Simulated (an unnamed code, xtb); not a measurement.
Final energies of C9H13O3Si (drawn as CO[Si](OC)(OC)c1cc[c]cc1), multiplicity 2 in kcal/mol relative to the start "reference geometry (rough xTB geometry)", each level at its own relaxed geometry (xtb for GFN2-xTB, else the unnamed code in def2-SVP; the unnamed code runs unrestricted). An optimiser finds the nearest stationary point, so a lower structure may exist.

GFN2-xTB has no spin polarisation.

PBE started from a stationary point reached with GFN2-xTB; PBE0 started from a stationary point reached with GFN2-xTB, and so inherits that basin.

The structure taken as zero, at PBE0/def2-SVP:

```xyz
26

C     -1.5494     0.4522     2.5343
O     -1.5193    -0.3801     1.4089
Si    -0.2588    -0.5911     0.3660
O     -0.6293    -1.9025    -0.5597
C     -1.2162    -3.0924    -0.0997
O      1.0662    -0.8014     1.3405
C      2.3753    -1.0568     0.9111
C      0.0298     0.8187    -0.8132
C     -0.4632     0.7708    -2.1276
C     -0.2731     1.8418    -3.0102
C      0.4165     2.9279    -2.5209
C      0.9341     3.0478    -1.2514
C      0.7320     1.9606    -0.3906
H     -0.6745     0.2894     3.1870
H     -2.4600     0.2331     3.1131
H     -1.5781     1.5203     2.2513
H     -1.6038    -3.6524    -0.9645
H     -0.4804    -3.7309     0.4199
H     -2.0506    -2.8925     0.5930
H      3.0373    -1.0881     1.7902
H      2.4537    -2.0267     0.3892
H      2.7497    -0.2730     0.2278
H     -0.9977    -0.1212    -2.4669
H     -0.6564     1.8024    -4.0337
H      1.4799     3.9357    -0.9204
H      1.1362     2.0080     0.6264
```
Charge 0, spin multiplicity 2.

Some of these ends are very flat (a mode under 20 cm⁻¹), so their symmetry is not resolved and earns no star.

```json
[
 {"start": "reference geometry (rough xTB geometry)", "ends at PBE0 as": "same bonds (C1)", "GFN2-xTB": "0.0", "PBE": "0.0", "PBE0": "0.0"},
 {"start": "torsions set: C1-O2-Si3-C8 = 60 deg, O2-Si3-C8-C9 = 0 deg", "ends at PBE0 as": "same bonds (C1); against the zero: another conformation, C–O–Si–C torsions 50/55/177° against 58/75/164°", "GFN2-xTB": "1.5", "PBE": "0.9", "PBE0": "1.0"}
]
```
